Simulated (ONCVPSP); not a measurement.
**Building the ONCV potential for cadmium (Cd) (LDA (Perdew-Zunger), scalar-relativistic).**

```json
{
 "Element": "Cd (Z = 48)",
 "Generator": "ONCVPSP 4.0.1",
 "Type": "optimised norm-conserving Vanderbilt (ONCV)",
 "Functional": "LDA (Perdew-Zunger)",
 "Relativity": "scalar-relativistic",
 "Frozen core": "[Ar] 3d10",
 "Valence charge": "20",
 "Reference configuration": "4s2 4p6 4d10 5s1.75 5p0.25",
 "Partial waves": "4s+5s: rc 1.25 bohr, ncon 4, nbas 7, qcut 11.4 1/bohr, 2 projectors; 4p+5p: rc 1.65 bohr, ncon 4, nbas 7, qcut 8.1 1/bohr, 2 projectors; 4d: rc 1.85 bohr, ncon 4, nbas 8, qcut 7.4 1/bohr, 2 projectors, debl 0.4 Ha",
 "Local potential": "polynomial inside 0.80 bohr (lpopt 5, dvloc0 4 Ha)",
 "Core correction": "none"
}
```

In the d channel the program set the typed energies aside and used -0.456, 0.250 Ha.

All-electron outer shells of the reference configuration (LDA (Perdew-Zunger), scalar-relativistic, ld1.x):

```csv
shell,level (eV),outermost node (bohr),outermost maximum (bohr)
3p,-601.46,0.14,0.32
3d,-394.52,–,0.27
4s,-106.36,0.43,0.79
4p,-67.51,0.43,0.84
4d,-12.40,0.42,0.98
5s,-6.31,1.06,2.32
5p,-1.61,1.20,3.21
```

Problem. Does the generator finish with these settings?

Solution. Yes, a potential is produced and its reference levels are reproduced.

Problem. Estimate the cutoffs (Ha) at which the residual kinetic energy of the hardest occupied pseudo-wave falls to 1 and 0.1 mHa per electron.

Solution. 43 Ha and 50 Ha.

Problem. What does a ghost test show?

Solution. No bound ghost flagged; GHOST(+) flagged for s at 189.7 eV.

Its largest configuration-test error is -0.7 meV (4s2 4p6 4d10 5s1 5p0). 2 of 4 tests not solved or not reliable.

Timing: the ONCVPSP run behind this needed 3.6 s (wall time) on one thread (processor not recorded).
